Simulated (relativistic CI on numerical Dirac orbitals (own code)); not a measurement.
## Sensitivity of the levels of Ts⁹²⁺ to α and to the nuclear radius

Computed by Dirac-Coulomb-Breit CI, KLI orbitals optimised for each configuration, derivatives by finite differences, unscaled Slater integrals, QED left out (own radial code, finite nucleus).

CI space (outside the closed core [Ne]): 3s²3p⁶3d⁷, 3s²3p⁵3d⁸, 3s²3p⁴3d⁹, 3s3p⁶3d⁸, 3p⁶3d⁹, 3s²3p⁶3d⁶4s, 3s3p⁵3d⁹, 3s²3p⁶3d⁶4p. Levels of other configurations are missing.

With x = (α/α₀)² − 1 an excitation energy changes as ω = ω₀ + qx; K = 2q/ω₀ is the relative enhancement. Terms are leading LS components, so labels can repeat. The field-shift factor is F = δν/δ⟨r²⟩ for the transition from the lowest level.

Lowest level 3s²3p⁶3d⁷ ⁴F9/2.

```csv
Level,ω₀ (cm⁻¹),q (cm⁻¹),K,F (GHz/fm²)
3s²3p⁶3d⁷ ²P3/2,213661,47320,0.443,9.78
3s²3p⁶3d⁷ ²D5/2,339272,59790,0.352,35
3s²3p⁶3d⁷ ⁴F7/2,4761370,5.061e+06,2.13,2000
3s²3p⁶3d⁷ ⁴F9/2,4824734,5.023e+06,2.08,1990
3s²3p⁶3d⁷ ⁴P3/2,4925350,5.093e+06,2.07,2010
3s²3p⁶3d⁷ ²H11/2,4929265,4.994e+06,2.03,2000
3s²3p⁶3d⁷ ⁴P5/2,4959205,5.084e+06,2.05,2010
3s²3p⁶3d⁷ ²P1/2,4964044,5.082e+06,2.05,2000
3s²3p⁶3d⁷ ²F7/2,5078580,5.05e+06,1.99,2010
3s²3p⁶3d⁷ ²F5/2,5133565,5.07e+06,1.98,2020
3s²3p⁶3d⁷ ²D3/2,5432678,5.108e+06,1.88,2050
3s²3p⁶3d⁷ ⁴F5/2,9614341,1.013e+07,2.11,4000
3s²3p⁶3d⁷ ⁴P3/2,9692420,1.015e+07,2.09,3990
```

At this charge energies of transitions that change n are usually good to better than 1 %, and those within a shell (Δn = 0) to a few per cent.
